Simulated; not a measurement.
All-electron atom: Fl in [Rn] 5f14 6d10 7s2 7p1.75 7d0.25 (fractional occupations, a model configuration).

All-electron calculation, Dirac Kohn-Sham, PBE, spin-unpolarised, spherical densities, finite nucleus; open shells fill j = l - 1/2 first; Fermi nuclear charge, rms radius 6.1 fm (estimated from 0.836 A^(1/3) + 0.57 fm). Program: a radial shooting solver on a logarithmic mesh with Libxc functionals.

Energy parts (hartree):
total: -49746.1850
kinetic: 72518.3384
electron-nucleus: -139152.5870
Hartree: 17617.6854
exchange-correlation: -729.6218

Orbitals (lengths in bohr, moments of r in powers of bohr; <r^-3> diverges for s and p1/2; r(90%) holds 90 % of the orbital's charge):
orbital  occ.  eigenvalue (hartree)    <r^-3>  r(90%)       <r^4>
1s1/2       2             -7383.636         -  0.0182   5.567e-08
2s1/2       2             -1513.459         -  0.0631   6.574e-06
2p1/2       2             -1478.503         -  0.0528   3.359e-06
2p3/2       4             -1037.024     79450  0.0713  0.00001081
3s1/2       2             -407.1680         -   0.154   0.0002384
3p1/2       2             -389.2281         -   0.146   0.0001901
3p3/2       4             -282.1732     21790   0.180   0.0004403
3d3/2       4             -253.2682      3954   0.159   0.0002636
3d5/2       6             -235.4140      2586   0.167   0.0003246
4s1/2       2             -117.3145         -   0.319    0.004468
4p1/2       2             -108.3407         -   0.316    0.004262
4p3/2       4             -77.66710      6446   0.377    0.008739
4d3/2       4             -63.55263      1148   0.373    0.008216
4d5/2       6             -58.70000     722.6   0.389    0.009728
4f5/2       6             -40.20339     197.8   0.370    0.007841
4f7/2       8             -38.76747     178.4   0.377    0.008479
5s1/2       2             -30.95610         -   0.616     0.06396
5p1/2       2             -26.87870         -   0.629     0.06903
5p3/2       4             -17.99118      1861   0.750      0.1398
5d3/2       4             -12.01190     301.5   0.804      0.1818
5d5/2       6             -10.76972     185.6   0.840      0.2169
6s1/2       2              -5.86780         -    1.24       1.067
6p1/2       2              -4.35629         -    1.33       1.390
5f5/2       6              -3.67887     38.57   0.999      0.4349
5f7/2       8              -3.40804     34.18    1.02      0.4794
6p3/2       4              -2.42630     376.7    1.66       3.377
6d3/2       4              -0.68974     39.93    2.22       10.96
7s1/2       2              -0.54415         -    3.20       45.81
6d5/2       6              -0.53277     22.64    2.42       15.48
7p1/2    1.75              -0.23491         -    4.15       130.7
7d3/2    0.25              -0.01013  0.004266    31.5      431200

The highest occupied level is 7d3/2 at -0.276 eV. The electron density at the nucleus is 4.196e+07 e/bohr^3. The density falls to 0.001 e/bohr^3 at r = 4.36 bohr.

Run on one thread of a shared host, so times are rough (Arm Neoverse N1): 0.79 s of CPU time, 0.79 s wall, 52 iterations on 2440 mesh points.

Empty levels of this run are not shown, since the potential may be unsettled where no density lies.
